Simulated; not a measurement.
Pd II, 45 electrons, occupied as [Kr] 4d9.

Method: scalar-relativistic Kohn-Sham, r2SCAN, spin-polarised, spherical densities, finite nucleus; open shells are filled with parallel spins first (spin-orbit coupling, left out, can overturn this in heavy ions); meta-GGA in the generalised Kohn-Sham scheme; Fermi nuclear charge, rms radius 4.5318 fm; computed with a radial shooting solver on a logarithmic mesh with Libxc functionals.

Energy parts (eV):
| part | energy |
|---|---|
| total | -137313.296 |
| kinetic | 142430.016 |
| electron-nucleus | -331315.874 |
| Hartree | 55493.878 |
| exchange-correlation | -3921.315 |

Orbitals (lengths in bohr, moments of r in powers of bohr; <r^-3> diverges for s and p1/2; r(90%) holds 90 % of the orbital's charge):
1s down: occ. 1; eigenvalue (eV) -24225.47; <r^4> 4.893e-06; r(90%) 0.0571
1s up: occ. 1; eigenvalue (eV) -24225.46; <r^4> 4.893e-06; r(90%) 0.0571
2s up: occ. 1; eigenvalue (eV) -3560.332; <r^4> 0.0008752; r(90%) 0.214
2s down: occ. 1; eigenvalue (eV) -3560.090; <r^4> 0.0008752; r(90%) 0.214
2p up: occ. 3; eigenvalue (eV) -3190.344; <r^4> 0.0006285; <r^-3> 3505; r(90%) 0.196
2p down: occ. 3; eigenvalue (eV) -3190.166; <r^4> 0.0006284; <r^-3> 3505; r(90%) 0.196
3s up: occ. 1; eigenvalue (eV) -656.8336; <r^4> 0.04123; r(90%) 0.557
3s down: occ. 1; eigenvalue (eV) -656.7757; <r^4> 0.04122; r(90%) 0.557
3p up: occ. 3; eigenvalue (eV) -534.2135; <r^4> 0.04450; <r^-3> 620.5; r(90%) 0.569
3p down: occ. 3; eigenvalue (eV) -534.1294; <r^4> 0.04448; <r^-3> 620.2; r(90%) 0.569
3d up: occ. 5; eigenvalue (eV) -339.9780; <r^4> 0.04395; <r^-3> 84.03; r(90%) 0.566
3d down: occ. 5; eigenvalue (eV) -339.7961; <r^4> 0.04391; <r^-3> 84.01; r(90%) 0.566
4s up: occ. 1; eigenvalue (eV) -99.4727; <r^4> 1.577; r(90%) 1.38
4s down: occ. 1; eigenvalue (eV) -98.5841; <r^4> 1.573; r(90%) 1.38
4p up: occ. 3; eigenvalue (eV) -64.4645; <r^4> 2.476; <r^-3> 97.21; r(90%) 1.55
4p down: occ. 3; eigenvalue (eV) -63.5295; <r^4> 2.475; <r^-3> 97.54; r(90%) 1.55
4d up: occ. 5; eigenvalue (eV) -15.1221; <r^4> 13.36; <r^-3> 7.496; r(90%) 2.32
4d down: occ. 4; eigenvalue (eV) -14.2326; <r^4> 14.33; <r^-3> 7.426; r(90%) 2.36

The highest occupied level is 4d down at -14.233 eV. Spin moment in Bohr magnetons: 1. Summed over all electrons, <r^2> = 35.67 bohr^2, which gives a Langevin (diamagnetic) susceptibility term of -28.3 x 10^-6 cm^3/mol. The density falls to 0.001 e/bohr^3 at r = 3.63 bohr. The electron density at the nucleus is 1.359e+05 e/bohr^3 (large components only). For comparison, the ionisation energy in NIST's Atomic Spectra Database is 19.4 eV (semi-empirical). In exact Kohn-Sham theory the highest level is minus the ionisation energy, but local and semilocal functionals leave it too shallow, through self-interaction and a potential that decays too fast; potentials with the right tail come closer.

The calculation behind this needed 0.14 s on one thread (processor not recorded).
